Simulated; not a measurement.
Species: Mt. Configuration: [Rn] 5f14 6d5 7s2 6f2 (a chosen configuration; the ground configuration is not known). Method: scalar-relativistic Kohn-Sham, r2SCAN, spin-polarised, spherical densities, finite nucleus; open shells are filled with parallel spins first (spin-orbit coupling, left out, can overturn this in heavy ions); meta-GGA in the generalised Kohn-Sham scheme; Fermi nuclear charge, rms radius 6.02 fm (estimated from 0.836 A^(1/3) + 0.57 fm); computed with a radial shooting solver on a logarithmic mesh with Libxc functionals.

Normalised radial functions P(r) = r R(r), r in bohr:

| r | 6p down |
|---|---|
| 0.0009413 | 0.0048 |
| 0.001349 | 0.0083 |
| 0.001918 | 0.0141 |
| 0.00275 | 0.0241 |
| 0.00391 | 0.0400 |
| 0.005604 | 0.0656 |
| 0.008033 | 0.1034 |
| 0.01142 | 0.1517 |
| 0.01637 | 0.2024 |
| 0.02328 | 0.2244 |
| 0.03337 | 0.1676 |
| 0.04744 | -0.0043 |
| 0.068 | -0.2347 |
| 0.09747 | -0.2786 |
| 0.1386 | 0.0497 |
| 0.1986 | 0.4106 |
| 0.2825 | 0.1116 |
| 0.4049 | -0.5421 |
| 0.5757 | -0.3071 |
| 0.8251 | 0.6924 |
| 1.183 | 1.0776 |
| 1.682 | 0.6554 |
| 2.41 | 0.1944 |
| 3.427 | 0.0309 |
| 4.912 | 0.0019 |
| 6.985 | 0.0000 |
| 10.01 | 0.0000 |
| 14.35 | 0.0000 |
| 20.41 | 0.0000 |
| 29.25 | 0.0000 |

6p down: eigenvalue -65.485 eV, 4 radial nodes at r = 0.0471, 0.133, 0.299, 0.647 bohr, <r> = 1.24 bohr, 90 % of the charge inside 1.77 bohr.

Empty levels of this run are not shown, since the potential may be unsettled where no density lies.

Timing: the calculation behind this took 1.2 s (wall time) on one thread (processor not recorded).
